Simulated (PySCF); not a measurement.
Isomers of C5H12O2Si2, mass 160.038 u with the commonest isotopes. Computed with PBE0/pcSseg-1 in PySCF (dipole) on a GFN2-xTB geometry, gas phase. One conformer each, none proved a minimum here; rigid rotors.

Problem. Order these by rotational constant A, smallest first.
A. `[CH2:1]=[CH:2][Si@@H:3]([O:4][CH3:5])[C:6](=[CH2:7])[O:8][SiH3:9]` with C1–C2–Si3–O4 158°, C2–Si3–O4–C5 -60°, C2–Si3–C6–C7 -118°, Si3–C6–O8–Si9 -177°
B. `[CH3:1][CH:2]([CH3:3])[O:4][Si@H:5]([OH:6])[C:7]#[C:8][SiH3:9]` with C1–C2–O4–Si5 -95°, C2–O4–Si5–O6 174°, O4–Si5–O6–H -33°
C. `[CH:1]#[C:2][CH2:3][Si@H:4]([O:5][CH3:6])[O:7][SiH2:8][CH3:9]` with C2–C3–Si4–O5 169°, C3–Si4–O5–C6 -173°, C3–Si4–O7–Si8 -43°, Si4–O7–Si8–C9 -50°
D. `[CH3:1][SiH:2]([CH3:3])/[CH:4]=[CH:5]/[C:6](=[O:7])[O:8][SiH3:9]` with C1–Si2–C4–C5 -120°, C4–C5–C6–O7 0°, C5–C6–O8–Si9 180°
E. `[O:1]=[C:2]1[CH2:3][O:4][C@@H:5]([CH2:6][CH2:7][SiH3:8])[SiH2:9]1` with O4–C5–C6–C7 -165°, C5–C6–C7–Si8 -179°, O1–C2–C3–O4 -167°, C2–C3–O4–C5 -42°, C3–O4–C5–C6 -79°, O4–C5–Si9–C2 -28°

Solution. C (1379 MHz), B (1484 MHz), A (1778 MHz), E (2284 MHz), D (3430 MHz).

Problem. Order these by radius of gyration √(Σ m r²/M), largest first.
A. `[CH:1]#[C:2][CH2:3][Si@H:4]([O:5][CH3:6])[O:7][SiH2:8][CH3:9]` with C2–C3–Si4–O5 169°, C3–Si4–O5–C6 -173°, C3–Si4–O7–Si8 -43°, Si4–O7–Si8–C9 -50°
B. `[CH3:1][SiH:2]([CH3:3])/[CH:4]=[CH:5]/[C:6](=[O:7])[O:8][SiH3:9]` with C1–Si2–C4–C5 -120°, C4–C5–C6–O7 0°, C5–C6–O8–Si9 180°
C. `[O:1]=[C:2]1[CH2:3][O:4][C@@H:5]([CH2:6][CH2:7][SiH3:8])[SiH2:9]1` with O4–C5–C6–C7 -165°, C5–C6–C7–Si8 -179°, O1–C2–C3–O4 -167°, C2–C3–O4–C5 -42°, C3–O4–C5–C6 -79°, O4–C5–Si9–C2 -28°
D. `[CH2:1]=[CH:2][Si@@H:3]([O:4][CH3:5])[C:6](=[CH2:7])[O:8][SiH3:9]` with C1–C2–Si3–O4 158°, C2–Si3–O4–C5 -60°, C2–Si3–C6–C7 -118°, Si3–C6–O8–Si9 -177°
E. `[CH3:1][CH:2]([CH3:3])[O:4][Si@H:5]([OH:6])[C:7]#[C:8][SiH3:9]` with C1–C2–O4–Si5 -95°, C2–O4–Si5–O6 174°, O4–Si5–O6–H -33°

Solution. B (3.027 Å), E (2.730 Å), C (2.620 Å), D (2.508 Å), A (2.385 Å).

Problem. Order these by rotational constant B, largest first.
A. `[CH2:1]=[CH:2][Si@@H:3]([O:4][CH3:5])[C:6](=[CH2:7])[O:8][SiH3:9]` with C1–C2–Si3–O4 158°, C2–Si3–O4–C5 -60°, C2–Si3–C6–C7 -118°, Si3–C6–O8–Si9 -177°
B. `[CH3:1][CH:2]([CH3:3])[O:4][Si@H:5]([OH:6])[C:7]#[C:8][SiH3:9]` with C1–C2–O4–Si5 -95°, C2–O4–Si5–O6 174°, O4–Si5–O6–H -33°
C. `[CH3:1][SiH:2]([CH3:3])/[CH:4]=[CH:5]/[C:6](=[O:7])[O:8][SiH3:9]` with C1–Si2–C4–C5 -120°, C4–C5–C6–O7 0°, C5–C6–O8–Si9 180°
D. `[CH:1]#[C:2][CH2:3][Si@H:4]([O:5][CH3:6])[O:7][SiH2:8][CH3:9]` with C2–C3–Si4–O5 169°, C3–Si4–O5–C6 -173°, C3–Si4–O7–Si8 -43°, Si4–O7–Si8–C9 -50°
E. `[O:1]=[C:2]1[CH2:3][O:4][C@@H:5]([CH2:6][CH2:7][SiH3:8])[SiH2:9]1` with O4–C5–C6–C7 -165°, C5–C6–C7–Si8 -179°, O1–C2–C3–O4 -167°, C2–C3–O4–C5 -42°, C3–O4–C5–C6 -79°, O4–C5–Si9–C2 -28°

Solution. D (865.6 MHz), A (673.3 MHz), B (570.9 MHz), E (521.1 MHz), C (365.5 MHz).

```csv
SMILES,point group,Ia (u·Å²),Ib (u·Å²),Ic (u·Å²),κ,μa (D),μb (D),μc (D)
O=C1CO[C@@H](CC[SiH3])[SiH2]1,C1,221.23,969.77,1005.29,-0.98,2.02,0.04,1.15
C=C[Si@@H](OC)C(=C)O[SiH3],C1,284.26,750.59,978.89,-0.75,0.80,0.48,0.28
C#CC[Si@H](OC)O[SiH2]C,C1,366.38,583.84,870.20,-0.29,0.25,0.80,0.50
C[SiH](C)/C=C/C(=O)O[SiH3],Cs,147.33,1382.68,1403.42,-1.00,1.05,0.00,1.09
CC(C)O[Si@H](O)C#C[SiH3],C1,340.52,885.27,1159.28,-0.74,0.13,2.03,0.55
```

Timing: 5 timed runs behind this (PBE0/pcSseg-1 NMR shielding; inputs of 21 atoms) took 47 s to 2.6 min of wall time each (median 55 s), on one thread of various Arm Neoverse and Intel Xeon processors. The hosts were shared with other jobs.
